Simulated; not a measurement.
Harmonic frequencies (cm⁻¹) at PBE0-D4/def2-TZVP from the program: 175, 175, 188, 362, 362, 444, 637, 685, 685, 936, 959, 959, 1076, 1116, 1116, 2473, 2571, 2571.

Problem. Which molecule is it?
A. `O=C(F)C(F)(F)F`
B. `C=CC(=O)Cl`
C. `[OH][Au-][P+](F)(F)F`
D. `[BH3-][P+](F)(F)F`

Solution. D.

Wall-clock times of runs on species here: PBE0-D4/def2-TZVP vibrational analysis (4 runs), 59 s to 1.9 min each. They ran on 4 threads of Arm Neoverse V1 or Arm Neoverse V2. Shared hosts; development build.
